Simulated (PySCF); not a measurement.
Positional isomers: benzothiophene ethynyl+boryl. Gas-phase values, no solvent. One relaxed conformer stands for each flexible species; it need not be the lowest. Strings in code marks are SMILES.

These are ωB97X-D3(BJ)/def2-TZVP // PBE0-D3(BJ)/def2-SVP in PySCF values and carry that method's errors. All candidates: neutral, multiplicity 1. Excitations are Tamm–Dancoff values on a coarser integration grid. The basis has no diffuse functions, so Rydberg states are missing or too high.

```json
{
  "HOMO": "-8.57 eV",
  "T1 excitation (TDA)": "3.23 eV",
  "LUMO": "-0.14 eV"
}
```

Q: Say which member has these values.
A. `Bc1c(C#C)ccc2ccsc12`
B. `Bc1cc(C#C)c2sccc2c1`
C. `Bc1cc2ccc(C#C)cc2s1`
D. `Bc1c(C#C)sc2ccccc12`

A: B, `Bc1cc(C#C)c2sccc2c1`. The others give `Bc1c(C#C)sc2ccccc12`: -8.65 eV, 2.71 eV, -0.51 eV; `Bc1c(C#C)ccc2ccsc12`: -8.54 eV, 2.85 eV, -0.48 eV; `Bc1cc2ccc(C#C)cc2s1`: -8.62 eV, 2.71 eV, -0.70 eV
